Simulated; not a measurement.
`BCBO` + `C/C=C\F` → `BO` + `BC/C(C)=C\F`  (formal exchange of groups at a B–C bond)

Calculated with an electronic-structure code (gas phase, PBE0-D4/def2-TZVP geometries, no zero-point term in ΔE). CCSD(T)/CBS adds triple-zeta CCSD(T) − MP2 to the extrapolated MP2 energy (def2 sets, frozen cores). This one scheme is used for every species. Double bonds are as drawn, so ΔE can hold a change between cis and trans. DFT in def2-TZVPP. Each species was taken in one conformer, which may not be the lowest.

| species | r2SCAN-D4 energy (Eh) |
| --- | --- |
| `BCBO` | -166.63466 |
| `C/C=C\F` | -217.11760 |
| `BO` | -101.89121 |
| `BC/C(C)=C\F` | -281.84220 |

Question: Work out ΔE.

Answer: ΔE = (-101.89121) + (-281.84220) − (-166.63466) − (-217.11760) = 0.01885 Eh = +49.5 kJ/mol. CCSD(T)/CBS gives +50.6 kJ/mol.

Largest T1 diagnostic among the species: 0.014.

In def2-TZVPP, CCSD(T) changes the Hartree–Fock value by −27.1 kJ/mol (the triples alone add −5.9 kJ/mol) and MP2 changes it by −35.6 kJ/mol. The D4 term adds −8.4 kJ/mol with B3LYP and −4.6 kJ/mol with PBE0; it sums over pairs of atoms, weighted by their polarisabilities, and B3LYP, whose exchange is more repulsive, gets the larger term.

B3LYP here is the variant with VWN-RPA as its local correlation; programs differ in this.

Wall times of runs on species here (5 to 14 atoms): PBE0-D4/def2-TZVPP single point (4 runs), 0.65 to 3.5 s each; CCSD(T)/def2-TZVPP single point (4 runs), 2.5 s to 17 min each. They ran on 2 to 4 threads of Arm Neoverse V2 (where recorded). Some hosts were shared with other jobs. The program was a development build.
